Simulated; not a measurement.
Ligand exchange: C3H8O + KNH2 → C2H7NO + CH3K

Species: C3H8O `CCCO`, singlet; KNH2 `[NH2][K]`, singlet; C2H7NO (ethanolamine) `NCCO`, singlet; CH3K `[CH3][K]`, singlet. The partners trade CH3 for NH2: C–CH3 and K–NH2 bonds give way to C–NH2 and K–CH3.

Shapes, held fixed at every level: PBE0-D4/def2-TZVP. Flexible molecules stand in one conformer, not always the lowest. Programs: an electronic-structure code. The zero-point and thermal change to 298 K, harmonic and unscaled (PBE0-D4/def2-TZVP), is -1.2 kJ/mol.

| level | kind | ΔH(298 K) (kJ/mol) | less CCSD(T)/def2-TZVPP |
| --- | --- | --- | --- |
| HF/def2-TZVPP | Hartree–Fock | +98.7 | +3.3 |
| SPW92/def2-TZVPP | LDA | +84.5 | -10.9 |
| PBE0-D4/def2-TZVPP | global hybrid | +92.5 | -2.9 |
| wB97M-V/def2-TZVPP | range-separated hybrid | +94.5 | -0.9 |
| MP2/def2-TZVPP | perturbation theory | +101.6 | +6.2 |
| CCSD/def2-SVP | coupled cluster or CI | +83.6 | -11.8 |
| CCSD(T)/def2-TZVPP | coupled cluster or CI | +95.4 | 0.0 |

The highest level, CCSD(T)/def2-TZVPP, gives ΔH(298 K) = +95.4 kJ/mol; the levels span +83.6 to +101.6. The column of differences is taken from that level and isn't an error. No measured value is set beside it here. Outer-core shells of K are correlated, in sets that cover them unevenly.

Time and hardware: 24 timed runs behind this (inputs of 4 to 12 atoms) took 0.5 s to 4.9 min of wall time each (median 5.8 s), on 2 threads (processor not recorded), plus one NVIDIA H100 GPU for one of the runs. Some GPUs were shared, so the times are rough. The program was a development build.
